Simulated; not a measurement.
**Worked example: SiH2(CH3)2 + CH2ClI → SiH(CH3)2I + CH3Cl**

Species: SiH2(CH3)2 (dimethylsilane), singlet; CH2ClI (chloroiodomethane) `ClCI`, singlet; SiH(CH3)2I, singlet; CH3Cl (chloromethane) `CCl`, singlet. The partners trade H for I: Si–H and C–I bonds give way to Si–I and C–H.

Shapes, held fixed at every level: PBE0-D4/def2-TZVP. Programs: an electronic-structure code. The zero-point and thermal change to 298 K, harmonic and unscaled (PBE0-D4/def2-TZVP), is +8.4 kJ/mol.

At CCSD(T)/def2-TZVPP; 1 Eh = 2625.50 kJ/mol:

```
   species  energy (Eh)
SiH2(CH3)2  -369.945610
    CH2ClI  -796.094860
SiH(CH3)2I  -666.538225
     CH3Cl  -499.560551
```

Question: Work out ΔH(298 K) of the reaction at this level.

Answer: 
1. Products less reactants: (-666.538225) + (-499.560551) − [(-369.945610) + (-796.094860)] = -0.058306 Eh = -153.1 kJ/mol.
2. With the thermal change: -153.1 + (+8.4) = -144.7 kJ/mol.

Other levels give -163.1 (HF/def2-SVP) to -145.9 kJ/mol (CCSD(T)/def2-SVP). No measured value is set beside it here. For atoms past krypton def2 sets carry core potentials with scalar relativity. Outer-core shells of I are correlated, in sets that cover them unevenly. The median of the other levels is -153.8 kJ/mol.

Cost: 20 timed runs behind this (inputs of 5 to 11 atoms) took 0.45 s to 3.8 min of wall time each (median 4.8 s), on 2 to 4 threads of Arm Neoverse V1 or Arm Neoverse V2 (where recorded). Some hosts were shared, so the times are rough. The program was a development build.
